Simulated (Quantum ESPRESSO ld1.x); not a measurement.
The run below uses ld1.x (Quantum ESPRESSO 7.5).

```
 &input
    atom='Md',
    iswitch=1,
    rel=2,
    dft='PZ',
    config='[Rn] 5f12 7s1',
    rel_dist='energy',
    lsmall=.true.,
    prefix='ld1',
    max_out_wfc=37,
    file_charge='ld1.rho',
 /
```

Command: `OMP_NUM_THREADS=1 ld1.x < ld1.in > ld1.out`

Output (excerpt):

```
     Program LD1 v.7.5 starts

     --------------------------- All-electron run ----------------------------

     dirac relativistic calculation

     atomic number is101.00
     dft =PZ   lsd =0 sic =0 latt =0  beta=0.20 tr2=1.0E-14
     Exchange-correlation= PZ
                           (   1   1   0   0   0   0   0)
     mesh =2153 r(mesh) =  99.57185 a.u. xmin = -8.00 dx = 0.00800
     1 Ry =  13.60569312 eV, c = 137.03599908

     n l j   nl                  e(Ry)          e(Ha)          e(eV)
     Spin orbit split results
     1 0 0.5 1S 1( 2.00)    -10742.4318     -5371.2159   -146158.2300
     2 0 0.5 2S 1( 2.00)     -2082.4277     -1041.2139    -28332.8726
     2 1 0.5 2P 1( 2.00)     -2012.9791     -1006.4896    -27387.9760
     2 1 1.5 2P 1( 4.00)     -1559.9616      -779.9808    -21224.3588
     3 0 0.5 3S 1( 2.00)      -541.7046      -270.8523     -7370.2666
     3 1 0.5 3P 1( 2.00)      -510.3409      -255.1704     -6943.5410
     3 1 1.5 3P 1( 4.00)      -403.4142      -201.7071     -5488.7294
     4 0 0.5 4S 1( 2.00)      -146.1646       -73.0823     -1988.6714
     4 1 0.5 4P 1( 2.00)      -131.7098       -65.8549     -1792.0029
     4 1 1.5 4P 1( 4.00)      -102.5315       -51.2657     -1395.0120
     3 2 1.5 3D 1( 4.00)      -356.0159      -178.0080     -4843.8431
     3 2 2.5 3D 1( 6.00)      -335.6677      -167.8339     -4566.9919
     5 0 0.5 5S 1( 2.00)       -34.9272       -17.4636      -475.2093
     5 1 0.5 5P 1( 2.00)       -28.9382       -14.4691      -393.7246
     5 1 1.5 5P 1( 4.00)       -21.2615       -10.6308      -289.2775
     4 2 1.5 4D 1( 4.00)       -80.2725       -40.1363     -1092.1637
     4 2 2.5 4D 1( 6.00)       -75.1349       -37.5674     -1022.2622
     6 0 0.5 6S 1( 2.00)        -6.0750        -3.0375       -82.6544
     5 2 1.5 5D 1( 4.00)       -12.6445        -6.3223      -172.0377
     5 2 2.5 5D 1( 6.00)       -11.5147        -5.7574      -156.6656
     4 3 2.5 4F 1( 6.00)       -45.7721       -22.8861      -622.7617
     4 3 3.5 4F 1( 8.00)       -44.3360       -22.1680      -603.2216
     6 1 0.5 6P 1( 2.00)        -4.2670        -2.1335       -58.0559
     6 1 1.5 6P 1( 4.00)        -3.0463        -1.5231       -41.4469
     5 3 2.5 5F 1( 6.00)        -2.0436        -1.0218       -27.8053
     5 3 3.5 5F 1( 6.00)        -1.8773        -0.9387       -25.5421
     7 0 0.5 7S 1( 1.00)        -1.3353        -0.6676       -18.1673
     Averaged results
     1 0     1S 1( 2.00)    -10742.4318     -5371.2159   -146158.2300
     2 0     2S 1( 2.00)     -2082.4277     -1041.2139    -28332.8726
     2 1     2P 1( 6.00)     -1710.9674      -855.4837    -23278.8979
     3 0     3S 1( 2.00)      -541.7046      -270.8523     -7370.2666
     3 1     3P 1( 6.00)      -439.0564      -219.5282     -5973.6666
     4 0     4S 1( 2.00)      -146.1646       -73.0823     -1988.6714
     4 1     4P 1( 6.00)      -112.2576       -56.1288     -1527.3423
     3 2     3D 1(10.00)      -343.8070      -171.9035     -4677.7324
     5 0     5S 1( 2.00)       -34.9272       -17.4636      -475.2093
     5 1     5P 1( 6.00)       -23.8204       -11.9102      -324.0932
     4 2     4D 1(10.00)       -77.1900       -38.5950     -1050.2228
     6 0     6S 1( 2.00)        -6.0750        -3.0375       -82.6544
     5 2     5D 1(10.00)       -11.9666        -5.9833      -162.8145
     4 3     4F 1(14.00)       -44.9515       -22.4757      -611.5959
     6 1     6P 1( 6.00)        -3.4532        -1.7266       -46.9832
     5 3     5F 1(12.00)        -1.9486        -0.9743       -26.5120
     7 0     7S 1( 1.00)        -1.3353        -0.6676       -18.1673

     final scf error:  2.2E-15 reached in  30 iterations

     Etot =  -71679.336758 Ry,  -35839.668379 Ha, -975247.059192 eV

     Ekin =   93684.974224 Ry,   46842.487112 Ha, 1274649.009521 eV
     Encl = -190470.423669 Ry,  -95235.211834 Ha,-2591482.133441 eV
     Eh   =   26214.937210 Ry,   13107.468605 Ha,  356672.390921 eV
     Exc  =   -1108.824524 Ry,    -554.412262 Ha,  -15086.326194 eV
```

Run on one thread of a shared host, so times are rough (Intel(R) Xeon(R) Processor @ 2.60GHz): 0.9 s of CPU time, 0.95 s wall, 30 iterations on 2153 mesh points.
